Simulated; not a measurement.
Reactions of C₄H₇FSi, SMILES `C=C=C[SiH](C)F`.

Computed with an electronic-structure code on PBE0-D4/def2-TZVP structures; ΔE is electronic, products minus reactants. CCSD(T)/CBS is the MP2 limit (def2-TZVPP, def2-QZVPP) plus CCSD(T) − MP2 in def2-TZVPP, frozen cores. This one scheme is used for every species. DFT in def2-TZVPP. For Ge outer-core shells are correlated without core-valence functions, which leaves a few kJ/mol of doubt a bond. Scalar relativity is left out up to krypton. Each species was taken in one conformer, which may not be the lowest.

```csv
reaction,HF/CBS(def2) (eV),ωB97M-V (eV),PBE0-D4 (eV),MP2/CBS(def2) (eV)
`C=C=C[SiH](C)F` + H₂O → `C=C=CO` + `C[SiH2]F`,0.95,1.07,1.04,1.23
`C=C=C[SiH](C)F` + CH₃OH → `CO[SiH](C)F` + `C=C=C`,-1.17,-1.00,-0.91,-0.97
`C=C=C[SiH](C)F` + `BO` → `BO[SiH](C)F` + `C=C=C`,-1.12,-0.87,-0.79,-0.86
`C=C=C[SiH](C)F` + `BN` → `BNC=C=C` + `C[SiH2]F`,0.75,0.85,0.78,0.86
`C=C=C[SiH](C)F` + `O[SiH2][O][GeH3]` → `C[SiH](F)O[SiH2]O` + `C=C=[CH][GeH3]`,-0.79,-0.76,-0.75,-0.79
`C=C=C[SiH](C)F` + HCl → `C[SiH](F)Cl` + `C=C=C`,-1.04,-0.93,-0.89,-0.91
`C=C=C[SiH](C)F` + `N[SiH3]` → `C[SiH](F)[SiH3]` + `C=C=CN`,1.55,1.46,1.22,1.58
```

(1) Give the CCSD(T)/CBS values in the same order. (Best estimate.)

Largest T1 diagnostic: 0.014, for `BO`.

## Answers

(1) Computed: 1.13, -0.99, -0.89, 0.82, -0.79, -0.90, 1.44 eV.

Wall times of runs on species here (2 to 13 atoms): PBE0-D4/def2-TZVPP single point (19 runs), 0.2 to 4.8 s each on 2 to 4 threads, plus one NVIDIA H100 GPU for one of the runs; PBE0-D4/def2-TZVP vibrational analysis (15 runs), 0.8 s to 3.3 min each on 2 to 4 threads. They ran on various AMD EPYC, Arm Neoverse and Intel Xeon processors (where recorded). Some hosts and some GPUs were shared with other jobs. The program was a development build.
